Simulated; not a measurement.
Spin states of SnBr2, started from a rough parent molecule geometry. Each multiplicity (1, 3) was relaxed separately from this start (or a copy with other small noise):

```xyz
3

Sn    -0.0191     0.0058     1.1059
Br     1.0090     1.6650    -0.5833
Br    -0.9899    -1.6708    -0.5227
```

Charge 0. Energies are electronic, without zero-point terms. Runs at multiplicity 5 are not shown (unconverged, doubtful or too high), so this orders the listed states alone. The multiplicity alone is fixed; the spatial state is the one that the search reached.

Give the order of the spin states from PBE0/def2-TZVP with def2 ECPs (unrestricted).

Singlet < triplet. The singlet lies lowest; the triplet follows 56.8 kcal/mol above it.

| state | ΔE (kcal/mol) | <S²> | point group | bonding | Hessian |
|---|---|---|---|---|---|
| singlet | 0.0 | 0.00 | C2v | same bonds, bent, 100° | minimum |
| triplet | 56.8 | 2.01 | C2v | same bonds, bent, 121° | minimum |

- singlet: distances Sn1–Br2 2.520 Å, Sn1–Br3 2.519 Å; angles at Sn1 100°.
- triplet: distances Sn1–Br2 2.503 Å, Sn1–Br3 2.503 Å; angles at Sn1 121°.

Spin–orbit coupling is left out, which matters for heavy atoms.
